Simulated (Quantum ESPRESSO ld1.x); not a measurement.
Tc+, 42 electrons, occupied as [Kr] 4d3 5s1.5 5p1.5 (fractional occupations, a model configuration). All-electron calculation, scalar-relativistic Kohn-Sham, LDA (Slater exchange, Perdew-Zunger correlation), spin-polarised, spherical densities, point nucleus; open shells are filled with parallel spins first. Program: ld1.x of Quantum ESPRESSO 7.5.

Unscreened Slater integrals over Kohn-Sham orbitals (eV). They are taken over the spin-up orbitals.

integral     value
F0(5p,5p)   7.4493
F2(5p,5p)   4.0221
F0(5p,5s)   8.0804
G1(5p,5s)   5.2479
F0(5p,4d)   9.1899
F2(5p,4d)   2.8646
G1(5p,4d)   1.2213
G3(5p,4d)   1.0324
F0(5p,4p)   9.4854
F2(5p,4p)   2.1917
G0(5p,4p)  0.44953
G2(5p,4p)  0.57774
F0(5s,5s)   8.9732
F0(5s,4d)   10.734
G2(5s,4d)   2.0071
F0(5s,4p)   11.189
G1(5s,4p)  0.84191
F0(4d,4d)   16.229
F2(4d,4d)   8.1548
F4(4d,4d)   5.3427
F0(4d,4p)   18.253
F2(4d,4p)   8.9778
G1(4d,4p)   11.218
G3(4d,4p)   6.8583
F0(4p,4p)   21.267
F2(4p,4p)   11.181

Derived for the open shells (J is the average intra-shell exchange parameter used in DFT+U). 4d: Racah B = F2/49 - 5 F4/441 = 0.1059 eV, C = 35 F4/441 = 0.4240 eV, C/B = 4.01, F4/F2 = 0.655, J = (F2 + F4)/14 = 0.9641 eV. 5p: J = F2/5 = 0.8044 eV.

Run time: the run behind this needed 1.6 s of wall time on one thread (processor not recorded).
